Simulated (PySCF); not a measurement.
PySCF input (PW6B95/def2-TZVPD):

```python
from pyscf import gto, scf, dft

mol = gto.M(
    atom='''
    Ba   -0.00000000   -0.00000000   -0.30023527
    F     0.00000000    0.00000000    1.86813054
    ''',
    basis='def2-tzvpd',
    ecp='def2-tzvp',
    charge=0,
    spin=1,
    symmetry='C2v',
    verbose=4,
)

mf = dft.UKS(mol, xc='pw6b95').density_fit(auxbasis='def2-universal-jkfit')
mf.grids.level = 3
mf.conv_tol = 1e-9
mf.max_cycle = 100
mf.max_memory = 1500
mf.kernel()
if not mf.converged:
    mf = mf.newton()
    mf.kernel(mf.make_rdm1())
mf.analyze()
```

From its output:

```
macro= 88  E= -125.530618813086  delta_E= 2.20001e-07  |g|= 0.00159981  1 KF 7 JK
macro= 89  E= -125.530615872578  delta_E= 2.94051e-06  |g|= 0.00504078  2 KF 8 JK
macro= 90  E= -125.530612019127  delta_E= 3.85345e-06  |g|= 0.00945973  2 KF 6 JK
macro= 91  E= -125.530457352836  delta_E= 0.000154666  |g|= 0.00316277  3 KF 10 JK
macro= 92  E= -125.53061748162  delta_E= -0.000160129  |g|= 0.00868306  2 KF 7 JK
macro= 93  E= -125.530619205342  delta_E= -1.72372e-06  |g|= 0.00820041  2 KF 7 JK
macro= 94  E= -125.530619302137  delta_E= -9.67956e-08  |g|= 0.00211648  2 KF 9 JK
macro= 95  E= -125.530619278389  delta_E= 2.37483e-08  |g|= 0.00999834  2 KF 5 JK
macro= 96  E= -125.530618578992  delta_E= 6.99397e-07  |g|= 0.00153951  3 KF 12 JK
macro= 97  E= -125.529427521766  delta_E= 0.00119106  |g|= 0.00132743  2 KF 11 JK
macro= 98  E= -125.530588386891  delta_E= -0.00116087  |g|= 0.0420829  2 KF 7 JK
macro= 99  E= -125.530607660376  delta_E= -1.92735e-05  |g|= 0.0167752  1 KF 5 JK
Canonicalize SCF orbitals
macro X = 100  E=-125.530607660376  |g|= 0.0167752  total 192 KF 882 JK
SCF not converged.
SCF energy = -125.530607660376 after 100 cycles  <S^2> = 0.75010421  2S+1 = 2.0001042
**** SCF Summaries ****
Total Energy =                        -125.530607660376347
Nuclear Repulsion Energy =              21.963982628373948
One-electron Energy =                 -226.295055391706711
Two-electron Energy =                   78.800465102956423
Two-electron Coulomb Energy =           93.102430184299394
```

Convergence was not reached.
